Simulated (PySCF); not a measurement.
From one molecule to another.

First species: C₄H₁₆AlNSi.
SMILES: `C[N+](C)(C)[AlH2-][CH2][SiH3]`

Second species: C₆H₁₄N₂.
SMILES: `C=CN(C)N(C)CC`

Levels: B3LYP/def2-SVPD for dipole moment, HOMO energy, LUMO energy, HOMO–LUMO gap, static isotropic polarisability and electronic spatial extent ⟨r²⟩ about the centre of nuclear charge; TDDFT B3LYP/def2-SVPD for lowest singlet excitation; TDA B3LYP/def2-SVPD for lowest triplet excitation (Tamm–Dancoff); ΔSCF B3LYP/def2-SVPD for vertical ionisation energy; PBE0-D3(BJ)/def2-SVP for rotational constant A and rotational constant C. Geometries: PBE0-D3(BJ)/def2-SVP. Each structure is a single optimised conformer of the isolated species, non-relativistic unless stated. Electronic properties by PySCF.

Dipoles, sizes and rotational constants follow the conformer. The torsions of the flexible species, by atom-mapped SMILES:
- `[CH3:1][N+:2]([CH3:3])([CH3:4])[AlH2-:5][CH2:6][SiH3:7]`: C1–N2–Al5–C6 169°, N2–Al5–C6–Si7 53°
- `[CH2:1]=[CH:2][N:3]([CH3:4])[N:5]([CH3:6])[CH2:7][CH3:8]`: C1–C2–N3–C4 -6°, C2–N3–N5–C6 95°, N3–N5–C7–C8 56°

Values for the first species:

- Dipole moment: 4.60 D
- HOMO energy: -7.00 eV
- LUMO energy: -0.06 eV
- HOMO–LUMO gap: 6.94 eV
- Lowest singlet excitation: 6.24 eV
- Lowest triplet excitation (Tamm–Dancoff): 6.10 eV
- Static isotropic polarisability: 117.8 au
- Vertical ionisation energy: 8.98 eV
- Electronic spatial extent ⟨r²⟩ about the centre of nuclear charge: 1518 bohr²
- Rotational constant A: 2.565 GHz
- Rotational constant C: 0.879 GHz

Task: Estimate the same properties for the second species, and the change in each.

Result: 
| property | first | second | second less first |
| --- | --- | --- | --- |
| dipole moment | 4.60 D | 1.99 D | -2.61 D |
| HOMO energy | -7.00 eV | -5.49 eV | +1.51 eV |
| LUMO energy | -0.06 eV | 0.30 eV | +0.36 eV |
| HOMO–LUMO gap | 6.94 eV | 5.79 eV | -1.15 eV |
| lowest singlet excitation | 6.24 eV | 5.02 eV | -1.22 eV |
| lowest triplet excitation (Tamm–Dancoff) | 6.10 eV | 4.03 eV | -2.07 eV |
| static isotropic polarisability | 117.8 au | 96.7 au | -21.1 au |
| vertical ionisation energy | 8.98 eV | 7.53 eV | -1.45 eV |
| electronic spatial extent ⟨r²⟩ about the centre of nuclear charge | 1518 bohr² | 1141 bohr² | -377 bohr² |
| rotational constant A | 2.565 GHz | 2.800 GHz | +0.235 GHz |
| rotational constant C | 0.879 GHz | 1.254 GHz | +0.375 GHz |

On the first: The ΔSCF ionisation energy exceeds −ε(HOMO) by 1.98 eV with B3LYP. The 10 singlets span 6.24 to 7.41 eV, and their oscillator strengths add up to 0.25.

On the second: In wavenumbers S1 is 40500 cm⁻¹ (1 eV = 8065.54 cm⁻¹). In atomic units the dipole is 0.78 e·bohr (1 au = 2.5417 D).

Wall times with 22 to 23 atoms in the input: PBE0-D3(BJ)/def2-SVP geometry optimisation (2 runs), 2.5 to 9.6 min each; TDDFT B3LYP/def2-SVPD (2 runs), 3.1 to 11 min each. They ran on one thread of Arm Neoverse N1 or Arm Neoverse V2. Each time covers all that its run computed. The hosts were shared, so the times are rough.
